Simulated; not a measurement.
A set of 12 reactions (redistribution), with CCSD(T)/CBS values in kJ/mol:

```csv
reaction,ΔE
`N[SiH2][SiH2]N` + `N[SiH]([SiH3])O[SiH3]` → `N[SiH2][SiH2][SiH3]` + `N[SiH](N)O[SiH3]`,-53.4
`C[SiH2][AlH][O][SiH3]` + `[BH2][GeH2][F]` → `C[SiH2][GeH2][F]` + `[BH2][AlH][O][SiH3]`,8.5
`N[SiH2]N[SiH2]Cl` + `S[SiH2][GaH2]` → `[SiH3]N[SiH2]Cl` + `N[SiH](S)[GaH2]`,8.2
`[BH2][GeH2][O][SiH2]F` + `ClBBr` → `BBBr` + `F[SiH2][O][GeH2][Cl]`,0.5
`O=[CH][GeH2][AlH2]` + `O[SiH](S)Cl` → `O=[CH][GeH2][Cl]` + `O[SiH]([AlH2])S`,65.7
`[SiH3][SiH2][GeH2][SiH2][GeH3]` + `[SiH3][SiH2]O[SiH2]S` → `[SiH3][SiH2][SiH2][GeH2][SiH2][GeH3]` + `[SiH3]O[SiH2]S`,-15.7
`[SiH3]C[S][GaH2]` + `O[SiH2][GaH][OH]` → `[OH][GaH][GaH2]` + `O[SiH2]SC[SiH3]`,13.1
`[SiH3][SiH2][GeH2][SiH2][GeH3]` + `OC(F)(F)[SiH3]` → `[SiH3][SiH2][GeH2][SiH2][SiH3]` + `O[C](F)(F)[GeH3]`,35.3
`[NH]=[W](=[NH])([OH])[Cl]` + `COBS` → `C[O][W](=[NH])(=[NH])[Cl]` + `OBS`,-3.9
`[SiH3][SiH2]S` + `[SiH3][SiH2][SiH2][SiH2][GeH3]` → `[SiH3][SiH2][SiH2][SiH2][SiH2][SiH3]` + `[SH][GeH3]`,20.3
`C=NB(O)F` + `[SiH3]B[SiH2][SiH3]` → `OB(F)[SiH2][SiH3]` + `C=NB[SiH3]`,-60.4
`Cl[SiH2][SeH]` + `F[SiH](F)[AlH2]` → `F[SiH](F)[SeH]` + `[AlH2][SiH2]Cl`,-18.3
```

Isolated molecules relaxed with PBE0-D4/def2-TZVP; ΔE leaves out vibrations. CCSD(T)/CBS adds triple-zeta CCSD(T) − MP2 to the extrapolated MP2 energy (def2 sets, frozen cores). DFT in def2-TZVPP. B3LYP here is the variant with VWN-RPA as its local correlation; programs differ in this. def2 core potentials past Kr. For Br, Ga, Ge, Se, W outer-core shells are correlated without core-valence functions, which leaves a few kJ/mol of doubt a bond. Scalar relativity is left out up to krypton. One conformer a species, not always the lowest. Close contacts that the SMILES don't draw, and that count in the energies: Ga···S 2.70 Å in `N[SiH](S)[GaH2]`; S···Al 2.49 Å in `O[SiH]([AlH2])S`.

Problem. Give the mean, mean absolute and largest difference (level minus CCSD(T)/CBS, kJ/mol) for: r2SCAN-D4, PBE0-D4, B3LYP-D4, B2PLYP, PBE, r2SCAN, B3LYP, MP2/def2-TZVPP, SCS-MP2/def2-TZVPP, CCSD(T)/def2-TZVPP, HF/def2-QZVPP, MP2/def2-QZVPP, HF/CBS(def2), CCSD/CBS(def2). (An estimate is asked.)

Solution. The calculation gave: 
| level | mean | mean absolute | largest |
| --- | --- | --- | --- |
| r2SCAN-D4 | -2.8 | 4.0 | -9.3 |
| PBE0-D4 | -2.6 | 3.5 | -12.6 |
| B3LYP-D4 | -1.3 | 3.5 | -9.1 |
| B2PLYP | -0.6 | 2.5 | -8.9 |
| PBE | -3.1 | 5.6 | -21.2 |
| r2SCAN | -2.6 | 3.9 | -10.1 |
| B3LYP | -0.5 | 4.0 | -14.3 |
| MP2/def2-TZVPP | -0.8 | 1.4 | -3.9 |
| SCS-MP2/def2-TZVPP | -0.2 | 1.6 | 2.9 |
| CCSD(T)/def2-TZVPP | -1.0 | 1.3 | -5.7 |
| HF/def2-QZVPP | 2.9 | 8.9 | 24.6 |
| MP2/def2-QZVPP | -0.3 | 1.5 | -2.7 |
| HF/CBS(def2) | 2.9 | 8.9 | 24.8 |
| CCSD/CBS(def2) | 1.1 | 2.0 | 4.6 |

The largest T1 diagnostic in the set is 0.020, for `[NH]=[W](=[NH])([OH])[Cl]` (customary mark 0.02).

CCSD(T)/CBS is a level of theory with its own doubt, and the functionals carry their triple-zeta basis error, so these figures describe this set and don't rank the functionals.

Wall times of runs on species here (4 to 20 atoms): PBE0-D4/def2-TZVPP single point (47 runs), 0.85 to 11 s each on 2 to 6 threads, plus one NVIDIA H100 GPU for 8 of the runs; B3LYP-D4/def2-TZVPP single point (47 runs), 1.1 to 12 s each on 2 to 6 threads, plus one NVIDIA H100 GPU for 8 of the runs; CCSD(T)/def2-QZVPP single point, 14 s on one NVIDIA H100 GPU, with 2 threads; MP2/def2-QZVPP single point (46 runs), 3.1 to 57 s each on 2 to 6 threads, plus one NVIDIA H100 GPU for 10 of the runs; CCSD(T)/def2-TZVPP single point (47 runs), 2.5 s to 16 min each on 2 to 6 threads, plus one NVIDIA H100 GPU for 11 of the runs; PBE0-D4/def2-TZVP vibrational analysis (28 runs), 20 s to 3.7 min each on 2 to 4 threads, plus one NVIDIA H100 GPU for 2 of the runs. They ran on various AMD EPYC, Arm Neoverse and Intel Xeon processors (where recorded). Some hosts and some GPUs were shared with other jobs. The program was a development build.
